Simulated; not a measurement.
Cd III, 46 electrons, occupied as [Kr] 4d10 (the NIST ground configuration).

Method: Dirac Kohn-Sham, LDA (Slater exchange, Perdew-Wang correlation), spin-unpolarised, spherical densities, point nucleus; computed with a radial shooting solver on a logarithmic mesh with Libxc functionals.

Energy parts (hartree):
| part | energy |
|---|---|
| total | -5589.99295 |
| kinetic | 5860.31333 |
| electron-nucleus | -13535.87128 |
| Hartree | 2234.66579 |
| exchange-correlation | -149.10078 |

Orbitals (lengths in bohr, moments of r in powers of bohr):
orbital	occ.	eigenvalue (hartree)	<r^2>
1s1/2	2	-973.7231	0.001252
2s1/2	2	-145.1444	0.02041
2p1/2	2	-135.2486	0.01521
2p3/2	4	-128.1860	0.01653
3s1/2	2	-27.60078	0.1473
3p1/2	2	-23.62968	0.1424
3p3/2	4	-22.36847	0.1513
3d3/2	4	-15.31280	0.1320
3d5/2	6	-15.05625	0.1347
4s1/2	2	-4.58587	0.8760
4p1/2	2	-3.30941	1.009
4p3/2	4	-3.09278	1.079
4d3/2	4	-1.14440	1.856
4d5/2	6	-1.11781	1.907

The highest occupied level is 4d5/2 at -30.417 eV. Summed over all electrons, <r^2> = 29.61 bohr^2, which gives a Langevin (diamagnetic) susceptibility term of -23.5 x 10^-6 cm^3/mol.

Time and hardware: the run behind this took 0.11 s of wall time on one thread (processor not recorded).
